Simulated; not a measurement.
Reaction (formal hydrolysis of the Sn–Br bond): `[CH3][SnH]([OH])[Br]` + H₂O → `[CH3][SnH]([OH])[OH]` + HBr

Computed with an electronic-structure code on PBE0-D4/def2-TZVP structures; ΔE is electronic, products minus reactants. CCSD(T)/CBS adds triple-zeta CCSD(T) − MP2 to the extrapolated MP2 energy (def2 sets, frozen cores). This one scheme is used for every species. Functionals use def2-TZVPP. Elements past krypton have def2 core potentials. For Br, Sn outer-core shells are correlated without core-valence functions, which leaves a few kJ/mol of doubt a bond. Scalar relativity is left out up to krypton. One conformer a species, not always the lowest.

```csv
level,ΔE (kJ/mol)
PBE0-D4,92.6
BHLYP-D4,93.8
```

(1) What does CCSD(T)/CBS give? (An estimate is asked.)

Largest T1 diagnostic among the species: 0.013.

Answers

(1) The calculation gave: +88.9 kJ/mol. The listed levels differ from it by 3.7, 4.9 kJ/mol.

Leaving LDA and LC-ωPBE aside and taking each functional with its dispersion term where it has one, the values, not all of them listed here, spread over 14.0 kJ/mol, from BLYP-D4 to BHLYP-D4. From r2SCAN to r2SCAN0 (25 % exact exchange), in def2-TZVPP and without D4, ΔE moves by +6.2 kJ/mol.

CCSD(T)/CBS has its own doubt, a few kJ/mol and more with outer-core shells, so smaller differences from it don't rank the levels.

Wall times of runs on species here (2 to 10 atoms): LC-wPBE/def2-TZVPP single point, 0.55 s on 2 threads; CCSD(T)/def2-TZVPP single point (4 runs), 0.3 s to 2.4 min each on 2 to 4 threads. They ran on AMD EPYC 7R13 or Intel Xeon Platinum 8488C (where recorded). Some hosts were shared, and the program was a development build.
